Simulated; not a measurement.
Consider the ligand exchange at a Ge–C bond: `[CH3][GeH2][CH2][AlH2]` + `C[SiH2]O` → `C[SiH2][O][GeH2][CH3]` + `[CH3][AlH2]`.

Calculated with an electronic-structure code (gas phase, PBE0-D4/def2-TZVP geometries, no zero-point term in ΔE). CCSD(T)/CBS adds triple-zeta CCSD(T) − MP2 to the extrapolated MP2 energy (def2 sets, frozen cores). This one scheme is used for every species. DFT in def2-TZVPP. For Ge outer-core shells are correlated without core-valence functions, which leaves a few kJ/mol of doubt a bond. Scalar relativity is left out up to krypton. Each species was taken in one conformer, which may not be the lowest.

Is it downhill or uphill in electronic energy at CCSD(T)/CBS, and by how much? (An estimate is asked.)

The program gave: Downhill: ΔE = -11.2 kcal/mol.

What do these levels give: PBE-D4, r2SCAN-D4, ωB97M-V, B2PLYP, MP2/def2-TZVPP, CCSD(T)/def2-TZVPP? (An estimate is asked.)

Computed: PBE-D4 -9.0, r2SCAN-D4 -11.0, ωB97M-V -11.6, B2PLYP -13.5, MP2/def2-TZVPP -11.4, CCSD(T)/def2-TZVPP -11.8 kcal/mol.

Largest T1 diagnostic among the species: 0.011.

In def2-TZVPP, CCSD(T) changes the Hartree–Fock value by +7.4 kcal/mol (the triples alone add +0.9 kcal/mol) and MP2 changes it by +7.7 kcal/mol.

Wall times of runs on species here: PBE0-D4/def2-TZVP vibrational analysis (2 runs), 36 s to 2.1 min each. They ran on 2 threads (processor not recorded). Development build of the program.
